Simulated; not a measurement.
Effect of the nuclear size on the protactinium ion Pa+, [Rn] 5f2 7s2. All-electron calculation, Dirac Kohn-Sham, BLYP, spin-unpolarised, spherical densities, finite nucleus; open shells fill j = l - 1/2 first; Fermi nuclear charge, rms radius 5.6995 fm. Program: a radial shooting solver on a logarithmic mesh with Libxc functionals. The rms radius is varied about that value; shifts are against it.

| rms radius (fm) | total energy shift (eV) | density at nucleus (e/bohr^3) | 1s1/2 shift (meV) | 2s1/2 shift (meV) | 6s1/2 shift (meV) | 6p1/2 shift (meV) | 7s1/2 shift (meV) | 5f5/2 shift (meV) | 7p1/2 (empty) shift (meV) |
|---|---|---|---|---|---|---|---|---|---|
| 4.9016 | -84.9 | 6.222e+06 | -33000 | -5500 | -15.2 | 1.28 | -1.56 | 3.14 | 0.601 |
| 5.1296 | -61.3 | 6.068e+06 | -23800 | -3970 | -10.9 | 0.926 | -1.12 | 2.26 | 0.434 |
| 5.6995 | 0 | 5.725e+06 | 0.000 | 0.000 | 0.000 | 0.000 | 0.000 | 0.000 | 0.000 |
| 6.1156 | 46.5 | 5.507e+06 | 18100 | 3010 | 8.30 | -0.701 | 0.854 | -1.72 | -0.329 |
| 7.0959 | 162 | 5.071e+06 | 62800 | 10500 | 28.8 | -2.43 | 2.97 | -5.97 | -1.14 |

Slopes of the eigenvalues against <r^2> in GHz/fm^2, as finite differences over the two radii next to the reference (eigenvalue slopes, not the field-shift constants of lines): 1s1/2 913000, 2s1/2 152000, 6s1/2 419, 6p1/2 -35.5, 7s1/2 43.1, 5f5/2 -86.8, 7p1/2 (empty) -16.6.

Cost: 5 timed runs behind this took 0.27 to 0.28 s of wall time each (median 0.27 s), on one thread (processor not recorded).
